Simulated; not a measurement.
Reaction (ligand exchange at the Al–C bond): `[CH3][AlH][CH2]S` + H₂Te → `[CH3][AlH][TeH]` + CH₃SH

Isolated molecules relaxed with PBE0-D4/def2-TZVP; ΔE leaves out vibrations. CCSD(T)/CBS adds triple-zeta CCSD(T) − MP2 to the extrapolated MP2 energy (def2 sets, frozen cores). This one scheme is used for every species. DFT in def2-TZVPP. Elements past krypton have def2 core potentials. For Te outer-core shells are correlated without core-valence functions, which leaves a few kJ/mol of doubt a bond. Each species was taken in one conformer, which may not be the lowest. Close contacts that the SMILES don't draw, and that count in the energies: S···Al 2.50 Å in `[CH3][AlH][CH2]S`.

| level | ΔE (kJ/mol) | difference from CCSD(T)/CBS |
| --- | --- | --- |
| PBE-D4 | -101.9 | 9.4 |
| revPBE-D4 | -100.4 | 10.9 |
| BHLYP-D4 | -115.2 | -3.9 |
| ωB97X-V | -106.1 | 5.2 |
| r2SCAN0 | -109.1 | 2.2 |
| CAM-B3LYP | -108.6 | 2.7 |
| MP2/def2-SVP | -113.1 | -1.8 |
| CCSD(T)/def2-SVP | -108.9 | 2.4 |
| CCSD(T)/def2-TZVPP | -106.3 | 5.0 |
| SCS-MP2/def2-QZVPP | -114.7 | -3.4 |
| CCSD(T)/CBS | -111.3 | 0 |

Largest T1 diagnostic among the species: 0.011.

From BLYP to BHLYP (50 % exact exchange), in def2-TZVPP and without D4, ΔE moves by −8.8 kJ/mol. The D4 term adds +4.1 kJ/mol with B3LYP and +2.2 kJ/mol with PBE0; it sums over pairs of atoms, weighted by their polarisabilities, and B3LYP, whose exchange is more repulsive, gets the larger term.

B3LYP here is the variant with VWN-RPA as its local correlation; programs differ in this.

CCSD(T)/CBS has its own doubt, a few kJ/mol and more with outer-core shells, so smaller differences from it don't rank the levels.

Wall-clock times of runs on species here (3 to 11 atoms): revPBE-D4/def2-TZVPP single point (4 runs), 0.3 to 3.5 s each; CCSD(T)/def2-SVP single point (4 runs), 0.2 to 4.4 s each; PBE0-D4/def2-TZVP relaxation (4 runs), 1.4 to 55 s each; PBE0-D4/def2-TZVP vibrational analysis (4 runs), 1.5 s to 3.6 min each. They ran on 2 to 4 threads of various Arm Neoverse and Intel Xeon processors (where recorded). Some hosts were shared with other jobs. The program was a development build.
